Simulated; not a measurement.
Pa2+, 89 electrons, occupied as [Rn] 5f2 6d1.

All-electron calculation, Dirac Kohn-Sham, PBEsol, spin-unpolarised, spherical densities, finite nucleus; open shells are shared between the two j in proportion to 2j + 1; Fermi nuclear charge, rms radius 5.6995 fm. Program: a radial shooting solver on a logarithmic mesh with Libxc functionals.

Energy parts (eV):
total: -742298.64
kinetic: 902522.07
electron-nucleus: -1908738.69
Hartree: 276483.24
exchange-correlation: -12565.26

Orbitals (lengths in bohr, moments of r in powers of bohr; r(90%) holds 90 % of the orbital's charge):
| orbital | occ. | eigenvalue (eV) | r(90%) |
|---|---|---|---|
| 1s1/2 | 2 | -112605.7 | 0.0257 |
| 2s1/2 | 2 | -20955.57 | 0.0909 |
| 2p1/2 | 2 | -20221.35 | 0.0788 |
| 2p3/2 | 4 | -16598.25 | 0.0922 |
| 3s1/2 | 2 | -5278.652 | 0.221 |
| 3p1/2 | 2 | -4940.257 | 0.213 |
| 3p3/2 | 4 | -4108.052 | 0.238 |
| 3d3/2 | 4 | -3561.941 | 0.213 |
| 3d5/2 | 6 | -3392.005 | 0.220 |
| 4s1/2 | 2 | -1343.620 | 0.467 |
| 4p1/2 | 2 | -1190.856 | 0.470 |
| 4p3/2 | 4 | -975.0446 | 0.521 |
| 4d3/2 | 4 | -728.9114 | 0.531 |
| 4d5/2 | 6 | -689.0825 | 0.546 |
| 4f5/2 | 6 | -365.8183 | 0.559 |
| 4f7/2 | 8 | -355.5509 | 0.567 |
| 5s1/2 | 2 | -305.6001 | 0.965 |
| 5p1/2 | 2 | -246.7034 | 1.01 |
| 5p3/2 | 4 | -196.3751 | 1.13 |
| 5d3/2 | 4 | -109.8380 | 1.30 |
| 5d5/2 | 6 | -102.4175 | 1.34 |
| 5f5/2 | 0.857143 | -15.3744 | 2.48 |
| 5f7/2 | 1.14286 | -14.6502 | 2.56 |
| 6s1/2 | 2 | -58.2319 | 2.15 |
| 6p1/2 | 2 | -41.3583 | 2.43 |
| 6p3/2 | 4 | -33.1056 | 2.76 |
| 6d3/2 | 0.4 | -14.3482 | 4.08 |
| 6d5/2 | 0.6 | -13.6968 | 4.23 |
| 7s1/2 | 0 | -14.5121 | 5.09 |
| 7p1/2 | 0 | -10.7725 | 6.04 |
| 7p3/2 | 0 | -9.5289 | 6.66 |

The highest occupied level is 6d5/2 at -13.697 eV. The configuration is held as typed, so some empty levels lie below it. For comparison, the ionisation energy in NIST's Atomic Spectra Database is 18.6 eV (semi-empirical). In exact Kohn-Sham theory the highest level is minus the ionisation energy, but local and semilocal functionals leave it too shallow, through self-interaction and a potential that decays too fast; potentials with the right tail come closer.

Run on one thread of a shared host, so times are rough (Arm Neoverse V2): 0.21 s of CPU time, 0.21 s wall, 15 iterations on 2338 mesh points.

Beside tabulated values, note that spin-unpolarised runs miss the spin-polarisation part of the exchange energy of open shells.
